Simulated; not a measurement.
Program: an electronic-structure code. Geometries: PBE0-D4/def2-TZVP. ΔE: electronic, gas phase. CBS: MP2 limit from def2 TZ/QZ plus the TZ coupled-cluster correction, frozen cores. Functionals use def2-TZVPP. One conformer a species, not always the lowest.

Reaction (formal exchange of groups at a C–C bond): `CC(C)C(C)S` + `BC(C)F` → `CBC(C)F` + `CCC(C)S`

| level | ΔE (eV) |
| --- | --- |
| PBE | -0.71 |
| r2SCAN | -0.68 |
| SCS-MP2/def2-TZVPP | -0.54 |
| MP2/CBS(def2) | -0.55 |

(1) What does CCSD(T)/CBS give? (Estimate.)

Largest T1 diagnostic among the species: 0.011.

Results:

(1) The program gave: -0.57 eV. The listed levels differ from it by -0.14, -0.11, 0.03, 0.02 eV.

In def2-TZVPP, CCSD(T) changes the Hartree–Fock value by +0.07 eV (the triples alone add +0.01 eV) and MP2 changes it by +0.09 eV. The D4 term adds +0.06 eV with B3LYP and +0.03 eV with PBE0; it sums over pairs of atoms, weighted by their polarisabilities, and B3LYP, whose exchange is more repulsive, gets the larger term.

B3LYP here is the variant with VWN-RPA as its local correlation; programs differ in this.

CCSD(T)/CBS has its own doubt, a few kJ/mol and more with outer-core shells, so smaller differences from it don't rank the levels.

Wall times of runs on species here: PBE0-D4/def2-TZVP vibrational analysis (2 runs), 99 s to 4.3 min each. They ran on 2 to 4 threads of Arm Neoverse V2 or Intel Xeon. Shared hosts; development build.
